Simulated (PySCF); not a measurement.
C3H6F2Si, SMILES F[C@@H]1C([SiH3])[C@H]1F. Atoms are numbered in the order given.

```xyz
12

F     -1.7346     1.6195    -0.4867
C     -0.8174     0.8408     0.1506
C     -0.9967    -0.6292     0.1055
F     -0.6690    -1.3597     1.2134
C      0.1227    -0.0007    -0.6874
Si     1.9243    -0.2210    -0.1894
H     -0.4459     1.2965     1.0757
H     -1.8625    -1.0365    -0.4271
H     -0.0715     0.0426    -1.7657
H      2.0861     0.0844     1.2589
H      2.3708    -1.6169    -0.4571
H      2.7636     0.7199    -0.9852
```
Charge 0, spin multiplicity 1.

The structure is a stationary point at B3LYP-D3(BJ)/def2-SVP. The structure was generated by enumeration; whether it is a known compound was not checked.

Computed with M06-2X/def2-TZVP run with PySCF.

ESP charges are fitted to the potential on shells at 1.4 to 2.0 van der Waals radii. Atomic charges (e):

```csv
atom,ESP fit,Löwdin,Mulliken,IAO,meta-Löwdin
F1,-0.22,0.13,-0.22,-0.31,[?]
C2,0.09,-0.30,0.08,0.16,0.18
C3,-0.03,-0.30,0.09,0.16,0.18
F4,-0.18,0.13,-0.22,-0.31,[?]
C5,-0.23,-0.31,-0.35,-0.48,[?]
Si6,0.20,0.30,0.22,0.67,[?]
H7,0.15,0.14,0.14,0.16,0.13
H8,0.17,0.14,0.15,0.16,0.13
H9,0.17,0.16,0.16,0.18,0.15
H10,-0.04,-0.03,-0.02,-0.12,-0.09
H11,-0.03,-0.03,-0.02,-0.12,-0.09
H12,-0.05,-0.03,-0.02,-0.12,-0.09
```

### Question
Fill in the missing entries. (Estimate from the structure and the level; the computed values follow.)

### Answer

- F1, meta-Löwdin: -0.30
- F4, meta-Löwdin: -0.31
- C5, meta-Löwdin: -0.40
- Si6, meta-Löwdin: 0.52

Computed Mayer and Wiberg (Löwdin basis) orders of the bonds:
| bond | Mayer | Wiberg |
|---|---|---|
| F1–C2 | 0.99 | 1.68 |
| C2–C3 | 0.97 | 1.24 |
| C3–F4 | 0.98 | 1.66 |
| C2–C5 | 0.91 | 1.21 |
| C3–C5 | 0.91 | 1.22 |
| C5–Si6 | 0.95 | 1.10 |
| C2–H7 | 0.97 | 0.84 |
| C3–H8 | 0.98 | 0.85 |
| C5–H9 | 0.93 | 0.80 |
| Si6–H10 | 0.95 | 0.95 |
| Si6–H11 | 0.96 | 0.95 |
| Si6–H12 | 0.97 | 0.95 |
